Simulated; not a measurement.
Values are calculated unless marked as measured or tabulated.
Og, 118 electrons, occupied as [Rn] 5f14 6d10 7s2 7p6 (a chosen configuration; the ground configuration is not known). Level of theory: Dirac Kohn-Sham, PBEsol, spin-unpolarised, spherical densities, finite nucleus; Fermi nuclear charge, rms radius 6.14 fm (estimated from 0.836 A^(1/3) + 0.57 fm) (a radial shooting solver on a logarithmic mesh with Libxc functionals).

Unscreened Slater integrals over Kohn-Sham orbitals (eV). Large and small components are both included.

F0(7p3/2,7p3/2): 8.2984
F2(7p3/2,7p3/2): 4.4667
F0(7p3/2,7p1/2): 9.4981
G2(7p3/2,7p1/2): 3.9055
F0(7p3/2,7s1/2): 9.8439
G1(7p3/2,7s1/2): 3.8192
F0(7p3/2,6d5/2): 10.288
F2(7p3/2,6d5/2): 3.2879
G1(7p3/2,6d5/2): 1.1419
G3(7p3/2,6d5/2): 0.98404
F0(7p1/2,7p1/2): 11.742
F0(7p1/2,7s1/2): 12.529
G1(7p1/2,7s1/2): 8.4997
F0(7p1/2,6d5/2): 13.684
G3(7p1/2,6d5/2): 3.1999
F0(7s1/2,7s1/2): 13.543
F0(7s1/2,6d5/2): 15.163
G2(7s1/2,6d5/2): 5.2754
F0(6d5/2,6d5/2): 18.241
F2(6d5/2,6d5/2): 9.8391
F4(6d5/2,6d5/2): 6.6952

Timing: the calculation behind this took 0.22 s (wall time) on one thread (processor not recorded).
